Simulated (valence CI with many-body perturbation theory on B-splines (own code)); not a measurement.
## E1 transitions of Rg¹⁰⁶⁺

Level of theory: relativistic CI+MBPT: three valence electrons over a frozen Dirac-Fock core [He], radial functions for each j: 11 s, 11 p, 10 d, 8 f, 5 g, 2 h, with the one-electron correlation potential Σ1, the two-electron term Σ2, the three-electron term Σ3, Breit, model QED; selected CI, second order for the rest, scaled by the run's own slope (own B-spline code, finite nucleus).

No measured spectrum was set against this ion. As an estimate, large intervals hold to a few tenths of a per cent, small ones and those within an open d or f shell to about a per cent. The start configuration was taken from a lighter ion of the sequence.

Lines 151 to 200 of 543 in falling wavelength, among levels below 47550 eV, chosen from the strongest by gf and those to the six lowest levels. Wavelengths and rates use the calculated energies. Electric multipoles are in the length gauge, E1 and E2 with the static RPA response of the core. Weak lines are less certain than strong ones. Lines between different terms over intervals too small for the method are left out, as are lines whose strength nearly cancels. The highest levels of a list are the least certain.

Levels are named by their leading jj configuration (3d3/2^4 stands for four electrons in 3d with j = 3/2), which in mixed levels can hold well under half, so a name can repeat and another be missing. Letters in brackets count levels of one name in rising energy.

```tsv
λ vac (nm)	Upper	Lower	A (s⁻¹)	S (a.u.) with core polarisation	S without
0.3728	(2p1/2 2p3/2 3d3/2) J=5/2 [a]	(2p1/2 2p3/2 3p1/2) J=5/2	2.03e+13	3.11e-03	3.11e-03
0.3727	(2s 2p1/2 3d3/2) J=5/2	(2s 2p1/2 3p1/2) J=3/2	9.49e+13	1.46e-02	1.46e-02
0.3723	(2s 2p3/2 3d3/2) J=1/2 [b]	(2s 2p3/2 3p1/2) J=1/2	7.98e+13	4.07e-03	4.07e-03
0.3723	(2p1/2 2p3/2 3d3/2) J=3/2 [a]	(2p1/2 2p3/2 3p1/2) J=3/2 [a]	3.12e+13	3.18e-03	3.18e-03
0.3719	(2p1/2 2p3/2 3d3/2) J=3/2 [a]	(2p1/2 2p3/2 3p1/2) J=1/2	5.29e+13	5.38e-03	5.38e-03
0.3714	(2p1/2 2p3/2 3d3/2) J=7/2	(2p1/2 2p3/2 3p1/2) J=5/2	7.87e+13	1.59e-02	1.59e-02
0.3713	(2p1/2^2 3p3/2) J=3/2	(2p1/2^2 3s) J=1/2	1.32e+14	1.33e-02	1.33e-02
0.3704	(2s 2p1/2 3d3/2) J=3/2 [b]	(2s 2p1/2 3p1/2) J=3/2	4.12e+13	4.13e-03	4.13e-03
0.3704	(2s 2p3/2 3p3/2) J=7/2	(2s 2p3/2 3s) J=5/2	1.34e+14	2.69e-02	2.69e-02
0.3704	(2s 2p3/2 3p3/2) J=5/2 [a]	(2s 2p3/2 3s) J=3/2 [a]	5.46e+13	8.22e-03	8.22e-03
0.3700	(2p1/2 2p3/2 3d3/2) J=1/2 [a]	(2p1/2 2p3/2 3p1/2) J=1/2	8.51e+13	4.26e-03	4.26e-03
0.3690	(2s 2p3/2 3p3/2) J=1/2 [a]	(2s 2p3/2 3s) J=3/2 [a]	1.09e+14	5.39e-03	5.39e-03
0.3690	(2p1/2 2p3/2 3d3/2) J=5/2 [b]	(2p1/2 2p3/2 3p1/2) J=5/2	2.03e+13	3.03e-03	3.03e-03
0.3690	(2s 2p3/2 3p3/2) J=3/2 [b]	(2s 2p3/2 3s) J=3/2 [b]	6.11e+13	6.06e-03	6.06e-03
0.3685	(2s 2p1/2 3p3/2) J=3/2 [a]	(2s 2p1/2 3s) J=1/2 [a]	1.22e+14	1.20e-02	1.20e-02
0.3683	(2s^2 3p3/2) J=3/2	(2s^2 3s) J=1/2	1.36e+14	1.34e-02	1.34e-02
0.3682	(2s 2p1/2 3p3/2) J=5/2	(2s 2p1/2 3s) J=3/2	1.36e+14	2.02e-02	2.02e-02
0.3679	(2p1/2 2p3/2 3p3/2) J=3/2 [b]	(2p1/2 2p3/2 3s) J=1/2	4.38e+13	4.31e-03	4.31e-03
0.3677	(2p1/2 2p3/2 3p3/2) J=5/2 [b]	(2p1/2 2p3/2 3s) J=3/2 [b]	4.76e+13	7.01e-03	7.01e-03
0.3675	(2p1/2 2p3/2 3p3/2) J=5/2 [b]	(2p1/2 2p3/2 3s) J=5/2	6.66e+13	9.79e-03	9.79e-03
0.3669	(2p1/2 2p3/2 3p3/2) J=3/2 [b]	(2p1/2 2p3/2 3s) J=3/2 [a]	5.33e+13	5.20e-03	5.20e-03
0.3668	(2s 2p1/2 3p3/2) J=3/2 [b]	(2s 2p1/2 3s) J=3/2	6.12e+13	5.96e-03	5.97e-03
0.3666	(2s 2p3/2 3p3/2) J=3/2 [b]	(2s 2p3/2 3s) J=1/2	7.61e+13	7.40e-03	7.40e-03
0.3657	(2s 2p3/2 3p3/2) J=1/2 [b]	(2s 2p3/2 3s) J=1/2	1.11e+14	5.36e-03	5.36e-03
0.3643	(2s 2p3/2 3p3/2) J=5/2 [a]	(2s 2p3/2 3s) J=5/2	7.52e+13	1.08e-02	1.08e-02
0.3621	(2p1/2 2p3/2 3p3/2) J=1/2 [b]	(2p1/2 2p3/2 3s) J=3/2 [b]	7.71e+13	3.62e-03	3.62e-03
0.3619	(2s 2p1/2 5p3/2) J=3/2 [b]	(2s 2p1/2 4d5/2) J=5/2 [b]	3.29e+13	3.08e-03	3.08e-03
0.3617	(2p1/2^2 5p3/2) J=3/2	(2p1/2^2 4d5/2) J=5/2	3.91e+13	3.65e-03	3.65e-03
0.3616	(2s 2p1/2 5p3/2) J=3/2 [a]	(2s 2p1/2 4d5/2) J=5/2 [a]	3.89e+13	3.63e-03	3.63e-03
0.3614	(2s^2 5p3/2) J=3/2	(2s^2 4d5/2) J=5/2	3.31e+13	3.09e-03	3.09e-03
0.3613	(2s 2p1/2 5p3/2) J=5/2	(2s 2p1/2 4d5/2) J=7/2	3.48e+13	4.86e-03	4.86e-03
0.3520	(2s 2p1/2 5g7/2) J=7/2 [b]	(2s 2p1/2 4f7/2) J=7/2 [b]	1.69e+13	2.91e-03	2.91e-03
0.3520	(2p1/2^2 5g7/2) J=7/2	(2p1/2^2 4f7/2) J=7/2	1.94e+13	3.34e-03	3.34e-03
0.3520	(2s 2p1/2 5g7/2) J=7/2 [a]	(2s 2p1/2 4f7/2) J=7/2 [a]	1.94e+13	3.34e-03	3.34e-03
0.3519	(2s^2 5g7/2) J=7/2	(2s^2 4f7/2) J=7/2	1.94e+13	3.34e-03	3.34e-03
0.3518	(2s 2p1/2 5g7/2) J=9/2	(2s 2p1/2 4f7/2) J=9/2	1.84e+13	3.97e-03	3.97e-03
0.3483	(2s 2p1/2 5g9/2) J=7/2	(2s 2p1/2 4f7/2) J=5/2	5.21e+14	8.70e-02	8.70e-02
0.3481	(2s 2p1/2 5g9/2) J=9/2 [b]	(2s 2p1/2 4f7/2) J=7/2 [b]	5.28e+14	1.10e-01	1.10e-01
0.3481	(2p1/2^2 5g9/2) J=9/2	(2p1/2^2 4f7/2) J=7/2	5.56e+14	1.16e-01	1.16e-01
0.3481	(2s 2p1/2 5g9/2) J=7/2	(2s 2p1/2 4f7/2) J=7/2 [b]	3.45e+13	5.74e-03	5.74e-03
0.3481	(2s 2p1/2 5g9/2) J=9/2 [a]	(2s 2p1/2 4f7/2) J=7/2 [a]	5.55e+14	1.15e-01	1.15e-01
0.3480	(2s^2 5g9/2) J=9/2	(2s^2 4f7/2) J=7/2	5.56e+14	1.16e-01	1.16e-01
0.3480	(2s 2p1/2 5g9/2) J=11/2	(2s 2p1/2 4f7/2) J=9/2	5.55e+14	1.39e-01	1.39e-01
0.3480	(2s 2p1/2 5g9/2) J=9/2 [b]	(2s 2p1/2 4f7/2) J=9/2	2.76e+13	5.74e-03	5.74e-03
0.3452	(2p1/2^2 5f5/2) J=5/2	(2p1/2^2 4d5/2) J=5/2	2.32e+13	2.82e-03	2.82e-03
0.3447	(2s 2p1/2 5f5/2) J=5/2 [a]	(2s 2p1/2 4d5/2) J=5/2 [a]	2.28e+13	2.77e-03	2.77e-03
0.3445	(2s 2p1/2 5f5/2) J=7/2	(2s 2p1/2 4d5/2) J=7/2	2.12e+13	3.42e-03	3.42e-03
0.3399	(2s^2 5f7/2) J=7/2	(2s 2p1/2 4p3/2) J=5/2	4.41e+13	6.83e-03	6.83e-03
0.3396	(2s 2p1/2 5g7/2) J=5/2	(2s 2p1/2 4f5/2) J=3/2	4.94e+14	5.72e-02	5.72e-02
0.3394	(2s 2p1/2 5g7/2) J=7/2 [b]	(2s 2p1/2 4f5/2) J=5/2 [b]	5.10e+14	7.87e-02	7.87e-02
```

Cost: the calculation behind this took 86 s (wall time) on one thread of Arm Neoverse V2. The host was shared, so the time is rough.
